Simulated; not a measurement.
Consider the ligand exchange at the Si–O bond: `C=C(F)O[SiH3]` + `C#C[SiH2]S` → `C#C[SiH2]S[SiH3]` + `C=C(O)F`.

Calculated with an electronic-structure code (gas phase, PBE0-D4/def2-TZVP geometries, no zero-point term in ΔE). CCSD(T)/CBS is the MP2 limit (def2-TZVPP, def2-QZVPP) plus CCSD(T) − MP2 in def2-TZVPP, frozen cores. Functionals use def2-TZVPP. B3LYP here is the variant with VWN-RPA as its local correlation; programs differ in this. One conformer a species, not always the lowest.

| level | ΔE (kJ/mol) | difference from CCSD(T)/CBS |
| --- | --- | --- |
| PBE-D4 | 5.3 | -13.7 |
| r2SCAN-D4 | 15.4 | -3.6 |
| B3LYP-D4 | 21.9 | 2.9 |
| ωB97X-V | 20.1 | 1.1 |
| ωB97M-V | 19.0 | 0.0 |
| B2PLYP | 26.6 | 7.6 |
| r2SCAN | 16.4 | -2.6 |
| PBE0 | 11.5 | -7.5 |
| B3LYP | 28.9 | 9.9 |
| MP2/def2-TZVPP | 18.8 | -0.2 |
| SCS-MP2/def2-TZVPP | 25.8 | 6.8 |
| CCSD(T)/def2-TZVPP | 22.8 | 3.8 |
| HF/def2-QZVPP | 41.3 | 22.3 |
| MP2/def2-QZVPP | 17.0 | -2.0 |
| SCS-MP2/def2-QZVPP | 23.9 | 4.9 |
| MP2/CBS(def2) | 15.0 | -4.0 |
| CCSD(T)/CBS | 19.0 | 0 |

Largest T1 diagnostic among the species: 0.012.

The D4 term adds −7.0 kJ/mol with B3LYP and −3.9 kJ/mol with PBE0; it sums over pairs of atoms, weighted by their polarisabilities, and B3LYP, whose exchange is more repulsive, gets the larger term. In def2-TZVPP, CCSD(T) changes the Hartree–Fock value by −17.4 kJ/mol (the triples alone add −3.6 kJ/mol) and MP2 changes it by −21.4 kJ/mol.

CCSD(T)/CBS has its own doubt, a few kJ/mol and more with outer-core shells, so smaller differences from it don't rank the levels.

Wall-clock times of runs on species here (7 to 11 atoms): PBE-D4/def2-TZVPP single point (4 runs), 1.6 to 3.1 s each on 2 to 4 threads; r2SCAN-D4/def2-TZVPP single point (4 runs), 3.4 to 6.5 s each on 2 to 4 threads; MP2/def2-QZVPP single point (4 runs), 11 to 24 s each on 2 to 4 threads; PBE0-D4/def2-TZVP vibrational analysis (2 runs), 56 s to 2 min each on 2 threads. They ran on Arm Neoverse V1 or Arm Neoverse V2. The hosts were shared, so the times are rough. The program was a development build.
